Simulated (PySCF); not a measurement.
SMILES C[S][Sn]([CH3])([CH3])[S]C, singlet (GFN2-xTB optimised geometry):

```
19

C     -2.343    -1.580    -1.893
S     -0.539    -1.568    -2.098
Sn     0.175    -0.488     0.000
C     -0.539    -1.656     1.751
C     -0.613     1.600     0.000
S      2.618    -0.488     0.000
C      3.030    -0.456    -1.772
H     -2.736    -2.043    -2.792
H     -2.717    -0.567    -1.806
H     -2.618    -2.169    -1.026
H     -1.576    -1.412     1.955
H      0.071    -1.401     2.610
H     -0.443    -2.716     1.542
H     -0.448     2.050    -0.974
H     -0.085     2.169     0.757
H     -1.673     1.593     0.225
H      4.087    -0.692    -1.833
H      2.450    -1.205    -2.300
H      2.844     0.533    -2.176
```

Calculation: PBE0/def2-SVP, def2 effective core potentials past Kr in PySCF.

Problem. What are the frontier orbital energies and the dipole moment?

Solution. HOMO-2 -7.61 eV, HOMO-1 -6.43 eV, HOMO -6.39 eV, LUMO -0.45 eV, LUMO+1 0.36 eV; dipole moment 2.28 D.

On the same geometry PySCF 2.14.0 with PBE/def2-SVP, def2 effective core potentials past Kr gives HOMO-2 -6.44 eV, HOMO-1 -5.15 eV, HOMO -5.14 eV, LUMO -1.34 eV, LUMO+1 -0.45 eV; dipole moment 2.15 D.
